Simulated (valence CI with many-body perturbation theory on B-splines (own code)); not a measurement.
**E1 line list for Fl XXXII**

Computed by valence CI with perturbative core correlation (CI+MBPT): five valence electrons over a frozen Dirac-Fock core [Xe] 4f14 5d10, radial functions for each j: 7 s, 7 p, 7 d, 7 f, 4 g, 2 h, with the one-electron correlation potential Σ1, the two-electron term Σ2, the three-electron term Σ3, Breit, model QED; selected CI, second order for the rest, scaled by the run's own slope (own B-spline code, finite nucleus).

No measured spectrum was set against this ion. As an estimate, large intervals hold to a few tenths of a per cent, small ones and those within an open d or f shell to about a per cent. Among the levels kept, up to 1100 cm⁻¹ of a level comes from second order outside the variational space, and about a tenth of that is noise between levels of different J, which matters for small intervals. The start configuration was taken from a lighter ion of the sequence.

Lines 1 to 50 of 530 in falling wavelength, among levels below 267090 cm⁻¹, chosen from the strongest by gf and those to the six lowest levels. Wavelengths and rates use the calculated energies. Electric multipoles are in the length gauge, E1 and E2 with the static RPA response of the core. Weak lines are less certain than strong ones. Lines between different terms over intervals too small for the method are left out, as are lines whose strength nearly cancels. Where a level lies close to another of its J and parity, the split of strength between their lines is uncertain. The highest levels of a list are the least certain.

Levels are named by their leading jj configuration (3d3/2^4 stands for four electrons in 3d with j = 3/2), which in mixed levels can hold well under half, so a name can repeat and another be missing. Letters in brackets count levels of one name in rising energy.

| λ vac (nm) | Upper | Lower | A (s⁻¹) | log gf | Branch % |
| --- | --- | --- | --- | --- | --- |
| 956.3 | (5f5/2^2 5f7/2^2 6s) J=15/2 [b] | (5f5/2^3 5f7/2^2) J=17/2 [c] | 1.41e+02 | -4.51 | 0.2 |
| 832.4 | (5f5/2^4 6s) J=3/2 | (5f5/2^4 5f7/2) J=3/2 [a] | 4.29e+01 | -5.75 | 0.1 |
| 427.4 | (5f5/2^2 5f7/2^2 6s) J=11/2 [f] | (5f5/2^3 5f7/2^2) J=13/2 [f] | 5.56e+02 | -4.74 | 0.2 |
| 421.0 | (5f5/2^2 5f7/2^2 6s) J=13/2 [f] | (5f5/2^3 5f7/2^2) J=13/2 [f] | 3.89e+02 | -4.84 | 0.2 |
| 357.5 | (5f5/2^3 5f7/2^2) J=7/2 [i] | (5f5/2^2 5f7/2^2 6s) J=5/2 [a] | 9.64e+02 | -4.83 | 0.1 |
| 354.6 | (5f5/2^2 5f7/2^2 6s) J=11/2 [g] | (5f5/2^3 5f7/2^2) J=9/2 [h] | 7.52e+02 | -4.77 | 0.2 |
| 346.0 | (5f5/2^2 5f7/2 6s^2) J=15/2 | (5f5/2^2 5f7/2^2 6s) J=17/2 [b] | 8.82e+02 | -4.60 | 1.0 |
| 340.9 | (5f5/2^3 5f7/2 6s) J=5/2 [b] | (5f5/2^4 5f7/2) J=3/2 [b] | 2.03e+03 | -4.67 | 7.5 |
| 338.7 | (5f5/2^2 5f7/2^2 6s) J=9/2 [h] | (5f5/2^2 5f7/2^3) J=9/2 [b] | 7.62e+02 | -4.88 | 0.2 |
| 321.8 | (5f5/2^2 5f7/2^2 6s) J=7/2 [c] | (5f5/2^3 5f7/2^2) J=9/2 [f] | 1.12e+03 | -4.86 | 0.5 |
| 312.4 | (5f5/2^2 5f7/2^2 6s) J=9/2 [g] | (5f5/2^3 5f7/2^2) J=11/2 [f] | 9.97e+02 | -4.84 | 0.8 |
| 311.0 | (5f5/2^2 5f7/2^2 6s) J=3/2 [d] | (5f5/2^3 5f7/2^2) J=3/2 [d] | 2.47e+03 | -4.84 | 0.7 |
| 310.3 | (5f5/2^2 5f7/2^2 6s) J=13/2 [e] | (5f5/2^3 5f7/2^2) J=11/2 [f] | 1.64e+03 | -4.48 | 0.7 |
| 305.7 | (5f5/2^2 5f7/2^2 6s) J=11/2 [h] | (5f5/2^3 5f7/2^2) J=13/2 [f] | 4.64e+03 | -4.11 | 2.6 |
| 290.6 | (5f5/2^2 5f7/2^2 6s) J=9/2 [i] | (5f5/2^3 5f7/2^2) J=11/2 [g] | 1.86e+03 | -4.63 | 0.5 |
| 284.9 | (5f5/2^2 5f7/2^2 6s) J=13/2 [d] | (5f5/2^2 5f7/2^3) J=11/2 [a] | 1.71e+03 | -4.53 | 0.5 |
| 280.9 | (5f5/2^3 5f7/2 6s) J=9/2 [a] | (5f5/2^4 5f7/2) J=11/2 [a] | 1.87e+03 | -4.66 | 15.5 |
| 272.7 | (5f5/2^2 5f7/2^2 6s) J=7/2 [h] | (5f5/2^3 5f7/2^2) J=7/2 [h] | 1.57e+03 | -4.85 | 0.3 |
| 263.1 | (5f5/2^2 5f7/2^2 6s) J=11/2 [a] | (5f5/2^3 5f7/2^2) J=13/2 [b] | 1.64e+03 | -4.69 | 4.7 |
| 262.9 | (5f5/2^2 5f7/2^2 6s) J=11/2 [f] | (5f5/2^3 5f7/2^2) J=11/2 [f] | 1.53e+03 | -4.72 | 0.6 |
| 260.9 | (5f5/2^3 5f7/2 6s) J=5/2 [b] | (5f5/2^4 5f7/2) J=5/2 [b] | 8.86e+03 | -4.27 | 32.7 |
| 260.4 | (5f5/2^2 5f7/2^2 6s) J=13/2 [f] | (5f5/2^3 5f7/2^2) J=11/2 [f] | 9.51e+02 | -4.87 | 0.4 |
| 258.8 | (5f5/2^2 5f7/2 6s^2) J=13/2 | (5f5/2^3 5f7/2 6s) J=11/2 [e] | 1.03e+03 | -4.84 | 3.1 |
| 257.4 | (5f5/2^2 5f7/2^2 6s) J=15/2 [d] | (5f5/2^3 5f7/2^2) J=13/2 [e] | 2.50e+03 | -4.40 | 1.5 |
| 255.0 | (5f5/2^2 5f7/2^2 6s) J=11/2 [g] | (5f5/2^3 5f7/2^2) J=9/2 [g] | 2.90e+03 | -4.47 | 0.6 |
| 251.8 | (5f5/2^2 5f7/2^2 6s) J=9/2 [h] | (5f5/2^3 5f7/2^2) J=9/2 [g] | 1.99e+03 | -4.72 | 0.5 |
| 248.6 | (5f5/2^2 5f7/2^3) J=11/2 [d] | (5f5/2^3 5f7/2 6s) J=11/2 [e] | 1.26e+03 | -4.85 | 3.6 |
| 248.5 | (5f5/2^3 5f7/2 6s) J=5/2 [f] | (5f5/2^3 5f7/2^2) J=7/2 [d] | 2.49e+03 | -4.86 | 0.8 |
| 236.6 | (5f5/2^3 5f7/2^2) J=7/2 [g] | (5f5/2^3 5f7/2 6s) J=5/2 [d] | 5.89e+03 | -4.40 | 6.4 |
| 236.4 | (5f5/2^2 5f7/2^2 6s) J=11/2 [c] | (5f5/2^3 5f7/2^2) J=13/2 [d] | 2.88e+03 | -4.54 | 3.1 |
| 233.4 | (5f5/2^2 5f7/2 6s^2) J=7/2 | (5f5/2^3 5f7/2 6s) J=5/2 [f] | 2.30e+03 | -4.82 | 0.9 |
| 229.2 | (5f5/2^2 5f7/2^2 6s) J=7/2 [h] | (5f5/2^3 5f7/2^2) J=9/2 [g] | 3.64e+03 | -4.64 | 0.8 |
| 229.1 | (5f5/2^3 5f7/2 6s) J=5/2 [d] | (5f5/2^4 5f7/2) J=3/2 [b] | 4.98e+03 | -4.63 | 5.3 |
| 228.6 | (5f5/2^2 5f7/2^2 6s) J=3/2 [b] | (5f5/2^3 6s^2) J=3/2 | 5.00e+03 | -4.80 | 1.5 |
| 227.1 | (5f5/2^2 5f7/2^2 6s) J=9/2 [i] | (5f5/2^3 5f7/2^2) J=9/2 [g] | 2.22e+03 | -4.77 | 0.5 |
| 226.7 | (5f5/2^2 5f7/2^2 6s) J=13/2 [c] | (5f5/2^3 5f7/2^2) J=13/2 [d] | 1.33e+03 | -4.84 | 3.4 |
| 223.8 | (5f5/2^2 5f7/2^2 6s) J=7/2 [a] | (5f5/2^3 5f7/2^2) J=9/2 [d] | 3.09e+03 | -4.73 | 3.4 |
| 220.6 | (5f5/2^2 5f7/2 6s^2) J=7/2 | (5f5/2^2 5f7/2^2 6s) J=7/2 [a] | 2.48e+03 | -4.84 | 0.9 |
| 220.0 | (5f5/2^2 5f7/2^3) J=5/2 [b] | (5f5/2^3 5f7/2 6s) J=7/2 [e] | 3.26e+03 | -4.85 | 4.2 |
| 219.1 | (5f5/2^2 5f7/2^3) J=13/2 [b] | (5f5/2^3 5f7/2 6s) J=13/2 [c] | 1.40e+03 | -4.85 | 6.6 |
| 217.5 | (5f5/2^2 5f7/2^2 6s) J=5/2 [d] | (5f5/2^3 6s^2) J=5/2 | 5.31e+03 | -4.65 | 1.1 |
| 216.4 | (5f5/2^2 5f7/2^2 6s) J=5/2 [b] | (5f5/2^3 5f7/2^2) J=5/2 [d] | 1.34e+04 | -4.25 | 10.7 |
| 215.7 | (5f5/2^2 5f7/2^2 6s) J=5/2 [c] | (5f5/2^3 5f7/2^2) J=7/2 [e] | 3.22e+03 | -4.87 | 1.6 |
| 212.6 | (5f5/2^2 5f7/2^2 6s) J=13/2 [c] | (5f5/2^3 5f7/2^2) J=11/2 [e] | 2.09e+03 | -4.70 | 5.4 |
| 211.2 | (5f5/2^2 5f7/2^3) J=9/2 [b] | (5f5/2^3 5f7/2 6s) J=7/2 [d] | 4.35e+03 | -4.54 | 11.2 |
| 208.7 | (5f5/2^3 5f7/2 6s) J=3/2 [c] | (5f5/2^4 5f7/2) J=3/2 [b] | 7.33e+03 | -4.72 | 1.8 |
| 207.7 | (5f5/2^2 5f7/2^2 6s) J=7/2 [c] | (5f5/2^3 5f7/2^2) J=7/2 [f] | 6.88e+03 | -4.45 | 2.8 |
| 206.3 | (5f5/2^2 5f7/2^2 6s) J=7/2 [f] | (5f5/2^3 5f7/2^2) J=9/2 [f] | 2.71e+03 | -4.86 | 1.4 |
| 206.2 | (5f5/2^2 5f7/2^3) J=11/2 [d] | (5f5/2^2 5f7/2^2 6s) J=13/2 [a] | 1.74e+03 | -4.88 | 5.0 |
| 205.7 | (5f5/2^2 5f7/2 6s^2) J=15/2 | (5f5/2^2 5f7/2^2 6s) J=17/2 [a] | 1.64e+03 | -4.78 | 1.8 |

(1) How does gf follow from A for the line at 263.1 nm?

## Answers

(1) gf = 1.4992 × (2J+1)_upper × A / σ², with σ = 38010 cm⁻¹ and 2J+1 = 12: gf = 2.04e-05.

The run behind this took 20 min (wall time) on one thread of Intel Xeon at 2.3 GHz. The host was shared with other jobs.
